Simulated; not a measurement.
Reactions of ClFH5NSi2 (`F[SiH2]N[SiH2]Cl`).

Program: an electronic-structure code. Geometries: PBE0-D4/def2-TZVP. ΔE: electronic, gas phase. CCSD(T)/CBS adds triple-zeta CCSD(T) − MP2 to the extrapolated MP2 energy (def2 sets, frozen cores). This one scheme is used for every species. DFT in def2-TZVPP. One conformer a species, not always the lowest.

| reaction | ωB97X-V (eV) | HF/CBS(def2) (eV) |
| --- | --- | --- |
| `F[SiH2]N[SiH2]Cl` + CH₃NH₂ → `NC[SiH2]Cl` + `N[SiH2]F` | 0.71 | 0.85 |
| `F[SiH2]N[SiH2]Cl` + `N=C=O` → `O=C=N[SiH2]Cl` + `N[SiH2]F` | -0.29 | -0.42 |
| `F[SiH2]N[SiH2]Cl` + `FCNC[SiH3]` → `F[SiH2]NC[SiH3]` + `FCN[SiH2]Cl` | 0.29 | 0.35 |
| `F[SiH2]N[SiH2]Cl` + `O[SiH2]O` → `O[SiH2]O[SiH2]Cl` + `N[SiH2]F` | -0.57 | -0.69 |
| `F[SiH2]N[SiH2]Cl` + `CC(F)(F)CF` → `CC(F)(F)[SiH2]F` + `FCN[SiH2]Cl` | 1.30 | 1.47 |
| `F[SiH2]N[SiH2]Cl` + `COC(C)C` → `CC(C)O[SiH2]Cl` + `CN[SiH2]F` | -0.46 | -0.49 |
| `F[SiH2]N[SiH2]Cl` + `O[SiH](Cl)Cl` → `Cl[SiH2]O[SiH](Cl)Cl` + `N[SiH2]F` | -0.51 | -0.63 |

(1) Give the CCSD(T)/CBS values in the same order. (Best estimate.)

Largest T1 diagnostic: 0.018, for `N=C=O`.

## Answers

(1) The calculation gave: 0.74, -0.28, 0.30, -0.56, 1.37, -0.46, -0.51 eV.

Wall times of runs on species here: PBE0-D4/def2-TZVP vibrational analysis (13 runs), 16 s to 6.8 min each. They ran on 2 to 4 threads of various AMD EPYC, Arm Neoverse and Intel Xeon processors (where recorded). Some shared hosts; development build.
